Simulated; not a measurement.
Reactions of C2H7OSb, SMILES `C[CH2][SbH][OH]`.

Gas-phase electronic energies from the program, PBE0-D4/def2-TZVP geometries. CCSD(T)/CBS is the MP2 limit (def2-TZVPP, def2-QZVPP) plus CCSD(T) − MP2 in def2-TZVPP, frozen cores. This one scheme is used for every species, atoms too. DFT in def2-TZVPP. Open shells (•) are unrestricted, without spin–orbit coupling. Spin–orbit coupling would lower the free atoms: a little for C, O. def2 core potentials past Kr. Bonds to Br, Sb are less sure, by a few kJ/mol each and by 10 to 20 or more in all where they break to atoms, as the def2 sets lack core-valence functions. Scalar relativity is left out up to krypton. Each species was taken in one conformer, which may not be the lowest.

| reaction | CCSD(T)/CBS(def2) (kcal/mol) |
| --- | --- |
| `C[CH2][SbH][OH]` + H₂O → `[OH][SbH][OH]` + ethane | ? |
| `C[CH2][SbH][OH]` → `[CH2]` (triplet) + `[CH3][SbH][OH]` | 102.4 |
| `C[CH2][SbH][OH]` + HBr → `[OH][SbH][Br]` + ethane | ? |
| `C[CH2][SbH][OH]` → 2 C• + 7 H• + O• + Sb• | 911.1 |
| `C[CH2][SbH][OH]` + NH₃ → `[NH2][SbH][OH]` + ethane | -4.3 |
| `C[CH2][SbH][OH]` + dichlorosilane → `CC[SiH](Cl)Cl` + `[OH][SbH2]` | -4.6 |
| `C[CH2][SbH][OH]` + H₂ → `[CH3][SbH][OH]` + CH₄ | -17.9 |
| `C[CH2][SbH][OH]` + SiH₄ → `C[CH2][SbH][SiH3]` + H₂O | -7.2 |
| `C[CH2][SbH][OH]` + `N[SiH3]` → `[OH][SbH][NH][SiH3]` + ethane | ? |

Fill in the missing values. (An estimate is asked.)

Computed: `C[CH2][SbH][OH]` + H₂O → `[OH][SbH][OH]` + ethane: -9.9 kcal/mol; `C[CH2][SbH][OH]` + HBr → `[OH][SbH][Br]` + ethane: -27.7 kcal/mol; `C[CH2][SbH][OH]` + `N[SiH3]` → `[OH][SbH][NH][SiH3]` + ethane: -9.5 kcal/mol.

Largest T1 diagnostic: 0.015, for `[OH][SbH][OH]`.

Wall times of runs on species here (2 to 13 atoms): PBE0-D4/def2-TZVPP single point (19 runs), 0.05 to 13 s each; PBE0-D4/def2-TZVP vibrational analysis (16 runs), 0.15 s to 3.1 min each. They ran on 2 to 4 threads of various AMD EPYC and Arm Neoverse processors (where recorded). Some hosts were shared, so the times are rough. The program was a development build.
